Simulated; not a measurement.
Gas-phase electronic energies from the program, PBE0-D4/def2-TZVP geometries. CCSD(T)/CBS is the MP2 limit (def2-TZVPP, def2-QZVPP) plus CCSD(T) − MP2 in def2-TZVPP, frozen cores. This one scheme is used for every species. Functionals use def2-TZVPP. B3LYP here is the variant with VWN-RPA as its local correlation; programs differ in this. Each species was taken in one conformer, which may not be the lowest.

`C[SiH2]Cl` + `[CH3][AlH2]` → `[CH3][AlH][SiH2]Cl` + CH₄  (formal exchange of groups at the Si–C bond)

```json
{"level": "PBE-D4", "ΔE (kcal/mol)": "-4.2", "difference from CCSD(T)/CBS": "-3.2"}
{"level": "revPBE-D4", "ΔE (kcal/mol)": "-3.4", "difference from CCSD(T)/CBS": "-2.4"}
{"level": "B97M-V", "ΔE (kcal/mol)": "1.0", "difference from CCSD(T)/CBS": "2.0"}
{"level": "B3LYP-D4", "ΔE (kcal/mol)": "-1.7", "difference from CCSD(T)/CBS": "-0.7"}
{"level": "r2SCAN0-D4", "ΔE (kcal/mol)": "-1.3", "difference from CCSD(T)/CBS": "-0.3"}
{"level": "CAM-B3LYP-D4", "ΔE (kcal/mol)": "-0.2", "difference from CCSD(T)/CBS": "0.8"}
{"level": "PBE", "ΔE (kcal/mol)": "-3.9", "difference from CCSD(T)/CBS": "-2.9"}
{"level": "r2SCANh", "ΔE (kcal/mol)": "-1.4", "difference from CCSD(T)/CBS": "-0.4"}
{"level": "CAM-B3LYP", "ΔE (kcal/mol)": "0.1", "difference from CCSD(T)/CBS": "1.1"}
{"level": "MP2/def2-SVP", "ΔE (kcal/mol)": "0.4", "difference from CCSD(T)/CBS": "1.4"}
{"level": "CCSD(T)/def2-SVP", "ΔE (kcal/mol)": "-1.2", "difference from CCSD(T)/CBS": "-0.2"}
{"level": "HF/def2-TZVPP", "ΔE (kcal/mol)": "1.2", "difference from CCSD(T)/CBS": "2.2"}
{"level": "MP2/def2-TZVPP", "ΔE (kcal/mol)": "0.7", "difference from CCSD(T)/CBS": "1.7"}
{"level": "SCS-MP2/def2-TZVPP", "ΔE (kcal/mol)": "0.7", "difference from CCSD(T)/CBS": "1.7"}
{"level": "CCSD(T)/def2-TZVPP", "ΔE (kcal/mol)": "-0.9", "difference from CCSD(T)/CBS": "0.1"}
{"level": "MP2/def2-QZVPP", "ΔE (kcal/mol)": "0.7", "difference from CCSD(T)/CBS": "1.7"}
{"level": "CCSD(T)/CBS", "ΔE (kcal/mol)": "-1.0", "difference from CCSD(T)/CBS": "0"}
```

Largest T1 diagnostic among the species: 0.010.

From BLYP to BHLYP (50 % exact exchange), in def2-TZVPP and without D4, ΔE moves by +2.1 kcal/mol. Leaving LDA and LC-ωPBE aside and taking each functional with its dispersion term where it has one, the values spread over 5.2 kcal/mol, from PBE-D4 to B97M-V. LDA lies +1.3 kcal/mol from PBE without D4.

CCSD(T)/CBS has its own doubt, a few kJ/mol and more with outer-core shells, so smaller differences from it don't rank the levels.

Wall-clock times of runs on species here (5 to 10 atoms): CCSD(T)/def2-SVP single point (4 runs), 0.2 to 8.5 s each; PBE0-D4/def2-TZVPP single point (4 runs), 0.25 to 9.6 s each; B3LYP-D4/def2-TZVPP single point (4 runs), 0.4 to 16 s each; LC-wPBE/def2-TZVPP single point, 8 s; CCSD(T)/def2-TZVPP single point (4 runs), 0.55 s to 9.3 min each; CCSD(T)/def2-QZVPP single point (2 runs), 4.8 s to 6.2 min each. They ran on 2 threads of AMD EPYC (where recorded). Some hosts were shared, and the program was a development build.
